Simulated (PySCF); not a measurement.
C₂H₃S, doublet, at a GFN2-xTB geometry; HF/3-21G in PySCF.

PySCF was given this input:
```python
from pyscf import gto, scf

mol = gto.M(
    atom='''
C     0.05294100   -0.72357840   -0.77568242
S    -0.04899591   -0.07457410    0.80861060
C    -0.03531601    0.72953333   -0.83481913
H     0.83595114   -1.37166937   -1.11628781
H     0.82720979    1.35163118   -1.06004096
H    -0.98497645    1.17749431   -1.09843144
''',
    basis='3-21g',
    spin=1,
    verbose=4,
)

mf = scf.UHF(mol)
mf.DIIS = scf.EDIIS
mf.kernel()
```

It wrote (shortened):

```
PySCF version 2.14.0

[INPUT] verbose = 4
[INPUT] num. atoms = 6
[INPUT] num. electrons = 31
[INPUT] charge = 0
[INPUT] spin (= nelec alpha-beta = 2S) = 1
[INPUT] symmetry False subgroup None
[INPUT] Mole.unit = angstrom
[INPUT] Symbol           X                Y                Z      unit          X                Y                Z       unit  Magmom
[INPUT]  1 C      0.052941000000  -0.723578400000  -0.775682420000 AA    0.100043990761  -1.367365005651  -1.465827333440 Bohr   0.0
[INPUT]  2 S     -0.048995910000  -0.074574100000   0.808610600000 AA   -0.092588851124  -0.140924624986   1.528052575420 Bohr   0.0
[INPUT]  3 C     -0.035316010000   0.729533330000  -0.834819130000 AA   -0.066737586712   1.378618192442  -1.577579519248 Bohr   0.0
[INPUT]  4 H      0.835951140000  -1.371669370000  -1.116287810000 AA    1.579718708118  -2.592079442755  -2.109478237091 Bohr   0.0
[INPUT]  5 H      0.827209790000   1.351631180000  -1.060040960000 AA    1.563199950659   2.554212751623  -2.003187095221 Bohr   0.0
[INPUT]  6 H     -0.984976450000   1.177494310000  -1.098431440000 AA   -1.861335729646   2.225141759134  -2.075734588212 Bohr   0.0

nuclear repulsion = 94.403504324661
number of shells = 23
number of NR pGTOs = 66
number of NR cGTOs = 37
basis = 3-21g
ecp = {}

******** <class 'pyscf.scf.uhf.UHF'> ********
method = UHF
initial guess = minao
damping factor = 0
level_shift factor = 0
DIIS = <class 'pyscf.scf.diis.EDIIS'>
diis_start_cycle = 1
diis_space = 8
diis_damp = 0
SCF conv_tol = 1e-09
SCF conv_tol_grad = None
SCF max_cycles = 50
direct_scf = True
direct_scf_tol = 1e-13
number electrons alpha = 16  beta = 15
Set gradient conv threshold to 3.16228e-05
init E= -472.845292069985

cycle= 1 E= -472.438663820744  delta_E= 0.407  |g|= 0.263  |ddm|=  1.8
cycle= 2 E= -472.484512822095  delta_E= -0.0458  |g|= 0.148  |ddm|= 0.66
cycle= 3 E= -472.497522844519  delta_E= -0.013  |g|= 0.0522  |ddm|= 0.202
cycle= 4 E= -472.500262909126  delta_E= -0.00274  |g|= 0.0214  |ddm|= 0.0931
cycle= 5 E= -472.501225539595  delta_E= -0.000963  |g|= 0.0141  |ddm|= 0.0455
cycle= 6 E= -472.501225539594  delta_E= 1.14e-12  |g|= 0.0141  |ddm|= 2.39e-13
cycle= 7 E= -472.501650520495  delta_E= -0.000425  |g|= 0.00948  |ddm|= 0.0317
cycle= 8 E= -472.501650520495  delta_E= 4.55e-13  |g|= 0.00948  |ddm|= 2.12e-13
cycle= 9 E= -472.501848118054  delta_E= -0.000198  |g|= 0.0067  |ddm|= 0.0204
cycle= 10 E= -472.501848118055  delta_E= -1.59e-12  |g|= 0.0067  |ddm|= 8.89e-12
cycle= 11 E= -472.501943360162  delta_E= -9.52e-05  |g|= 0.00472  |ddm|= 0.015
cycle= 12 E= -472.501943360162  delta_E=    0  |g|= 0.00472  |ddm|= 1.48e-13
cycle= 13 E= -472.501943360163  delta_E= -4.55e-13  |g|= 0.00472  |ddm|= 1.9e-12
cycle= 14 E= -472.501990577195  delta_E= -4.72e-05  |g|= 0.00341  |ddm|= 0.0104
cycle= 15 E= -472.501990577195  delta_E= 2.27e-13  |g|= 0.00341  |ddm|= 1.76e-13
cycle= 16 E= -472.502014641972  delta_E= -2.41e-05  |g|= 0.00247  |ddm|= 0.00771
cycle= 17 E= -472.502014641973  delta_E= -6.82e-13  |g|= 0.00247  |ddm|= 2.01e-12
cycle= 18 E= -472.502014641972  delta_E= 4.55e-13  |g|= 0.00247  |ddm|= 8.44e-13
cycle= 19 E= -472.502027210865  delta_E= -1.26e-05  |g|= 0.00182  |ddm|= 0.00557
cycle= 20 E= -472.502027210865  delta_E=    0  |g|= 0.00182  |ddm|= 8.59e-14
cycle= 21 E= -472.502033921019  delta_E= -6.71e-06  |g|= 0.00135  |ddm|= 0.00418
cycle= 22 E= -472.502034694132  delta_E= -7.73e-07  |g|= 0.00128  |ddm|= 0.000585
cycle= 23 E= -472.502033969157  delta_E= 7.25e-07  |g|= 0.00134  |ddm|= 0.000549
cycle= 24 E= -472.502037994185  delta_E= -4.03e-06  |g|= 0.000958  |ddm|= 0.0035
cycle= 25 E= -472.502037721631  delta_E= 2.73e-07  |g|= 0.000989  |ddm|= 0.000285
cycle= 26 E= -472.502038285298  delta_E= -5.64e-07  |g|= 0.000924  |ddm|= 0.0006
cycle= 27 E= -472.502039933858  delta_E= -1.65e-06  |g|= 0.000702  |ddm|= 0.00207
cycle= 28 E= -472.502039829027  delta_E= 1.05e-07  |g|= 0.000718  |ddm|= 0.000151
cycle= 29 E= -472.502040043605  delta_E= -2.15e-07  |g|= 0.000685  |ddm|= 0.000314
cycle= 30 E= -472.502040906272  delta_E= -8.63e-07  |g|= 0.000531  |ddm|= 0.00146
cycle= 31 E= -472.50204091888  delta_E= -1.26e-08  |g|= 0.000529  |ddm|= 2.47e-05
cycle= 32 E= -472.50204103269  delta_E= -1.14e-07  |g|= 0.000505  |ddm|= 0.000228
cycle= 33 E= -472.502041463069  delta_E= -4.3e-07  |g|= 0.000404  |ddm|= 0.000983
cycle= 34 E= -472.502041487428  delta_E= -2.44e-08  |g|= 0.000397  |ddm|= 6.32e-05
cycle= 35 E= -472.502041560633  delta_E= -7.32e-08  |g|= 0.000377  |ddm|= 0.000197
cycle= 36 E= -472.502041639023  delta_E= -7.84e-08  |g|= 0.000355  |ddm|= 0.000223
cycle= 37 E= -472.50204170974  delta_E= -7.07e-08  |g|= 0.000333  |ddm|= 0.000214
cycle= 38 E= -472.50204183658  delta_E= -1.27e-07  |g|= 0.00029  |ddm|= 0.000424
cycle= 39 E= -472.5020418667  delta_E= -3.01e-08  |g|= 0.000279  |ddm|= 0.00011
cycle= 40 E= -472.502041941342  delta_E= -7.46e-08  |g|= 0.00025  |ddm|= 0.000295
cycle= 41 E= -472.502041970111  delta_E= -2.88e-08  |g|= 0.000238  |ddm|= 0.000123
cycle= 42 E= -472.502042035936  delta_E= -6.58e-08  |g|= 0.000207  |ddm|= 0.000309
cycle= 43 E= -472.502042039284  delta_E= -3.35e-09  |g|= 0.000206  |ddm|= 1.71e-05
cycle= 44 E= -472.502042068336  delta_E= -2.91e-08  |g|= 0.000191  |ddm|= 0.000153
cycle= 45 E= -472.502042067845  delta_E= 4.91e-10  |g|= 0.000191  |ddm|= 4.21e-06
cycle= 46 E= -472.502042092036  delta_E= -2.42e-08  |g|= 0.000178  |ddm|= 0.000137
cycle= 47 E= -472.502042127564  delta_E= -3.55e-08  |g|= 0.000156  |ddm|= 0.000222
cycle= 48 E= -472.502042141446  delta_E= -1.39e-08  |g|= 0.000147  |ddm|= 9.54e-05
cycle= 49 E= -472.502042143452  delta_E= -2.01e-09  |g|= 0.000146  |ddm|= 1.43e-05
cycle= 50 E= -472.502042155809  delta_E= -1.24e-08  |g|= 0.000137  |ddm|= 9.11e-05
SCF not converged.
SCF energy = -472.502042155809 after 50 cycles  <S^2> = 0.7653582  2S+1 = 2.0152997
```

Convergence was not reached.
